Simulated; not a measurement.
Reactions of `[AlH2][CH2][GeH3]`.

Gas-phase electronic energies from the program, PBE0-D4/def2-TZVP geometries. CCSD(T)/CBS is the MP2 limit (def2-TZVPP, def2-QZVPP) plus CCSD(T) − MP2 in def2-TZVPP, frozen cores. This one scheme is used for every species. DFT in def2-TZVPP. def2 core potentials past Kr. For Ge, Se, Sn, Te outer-core shells are correlated without core-valence functions, which leaves a few kJ/mol of doubt a bond. Scalar relativity is left out up to krypton. One conformer a species, not always the lowest. Close contacts that the SMILES don't draw, and that count in the energies: H···Al 1.95 Å in `BN([SiH3])[CH2][AlH2]`.

```json
{"reaction": "`[AlH2][CH2][GeH3]` + `[Cl][SnH3]` → `[GeH3][SnH3]` + `[AlH2][CH2]Cl`", "ωB97M-V (kcal/mol)": "27.4", "CCSD(T)/CBS(def2) (kcal/mol)": "28.1"}
{"reaction": "`[AlH2][CH2][GeH3]` + `Cl[SiH]1C[SiH2]N1` → `[AlH2][SiH]1C[SiH2]N1` + `Cl[CH2][GeH3]`", "ωB97M-V (kcal/mol)": "52.5", "CCSD(T)/CBS(def2) (kcal/mol)": "50.9"}
{"reaction": "`[AlH2][CH2][GeH3]` + `OC[TeH]` → `[GeH3][O]C[TeH]` + `[CH3][AlH2]`", "ωB97M-V (kcal/mol)": "-5.4", "CCSD(T)/CBS(def2) (kcal/mol)": "-4.6"}
{"reaction": "`[AlH2][CH2][GeH3]` + `CB(C)S` → `C[B](C)[AlH2]` + `S[CH2][GeH3]`", "ωB97M-V (kcal/mol)": "48.7", "CCSD(T)/CBS(def2) (kcal/mol)": "48.2"}
{"reaction": "`[AlH2][CH2][GeH3]` + `C=CC(=C)O` → `C=[C](O)[AlH2]` + `C=C[CH2][GeH3]`", "ωB97M-V (kcal/mol)": "9.2", "CCSD(T)/CBS(def2) (kcal/mol)": "9.5"}
{"reaction": "`[AlH2][CH2][GeH3]` + `BN[SiH3]` → `BN([SiH3])[CH2][AlH2]` + GeH₄", "ωB97M-V (kcal/mol)": "13.5", "CCSD(T)/CBS(def2) (kcal/mol)": "14.5"}
{"reaction": "`[AlH2][CH2][GeH3]` + `C[SiH](Cl)Cl` → `Cl[SiH](Cl)C[CH2][GeH3]` + `[AlH3]`", "ωB97M-V (kcal/mol)": "17.2", "CCSD(T)/CBS(def2) (kcal/mol)": "17.1"}
{"reaction": "`[AlH2][CH2][GeH3]` + `CC=N` → `C/C=[N]\\[GeH3]` + `[CH3][AlH2]`", "ωB97M-V (kcal/mol)": "1.1", "CCSD(T)/CBS(def2) (kcal/mol)": "1.7"}
{"reaction": "`[AlH2][CH2][GeH3]` + `N[SiH2][SiH3]` → `[AlH2][NH][SiH2][SiH3]` + `[CH3][GeH3]`", "ωB97M-V (kcal/mol)": "-24.3", "CCSD(T)/CBS(def2) (kcal/mol)": "-24.4"}
{"reaction": "`[AlH2][CH2][GeH3]` + `CC[Se][SiH2]C` → `[CH3][GeH2][CH2][AlH2]` + `CC[Se][SiH3]`", "ωB97M-V (kcal/mol)": "3.8", "CCSD(T)/CBS(def2) (kcal/mol)": "3.5"}
```

Largest T1 diagnostic: 0.013, for `BN([SiH3])[CH2][AlH2]`.

Wall-clock times of runs on species here (4 to 15 atoms): PBE0-D4/def2-TZVPP single point (30 runs), 0.35 to 8.5 s each on 2 to 4 threads, plus one NVIDIA H100 GPU for 2 of the runs; wB97M-V/def2-TZVPP single point (30 runs), 1.4 to 20 s each on 2 to 4 threads, plus one NVIDIA H100 GPU for 2 of the runs; CCSD(T)/def2-QZVPP single point (4 runs), 4.9 s to 6.2 min each on 2 threads, plus one NVIDIA H100 GPU for one of the runs; PBE0-D4/def2-TZVP vibrational analysis (21 runs), 6 s to 3.7 min each on 2 to 4 threads, plus one NVIDIA H100 GPU for one of the runs. They ran on various AMD EPYC, Arm Neoverse and Intel Xeon processors (where recorded). Some hosts and some GPUs were shared with other jobs. The program was a development build.
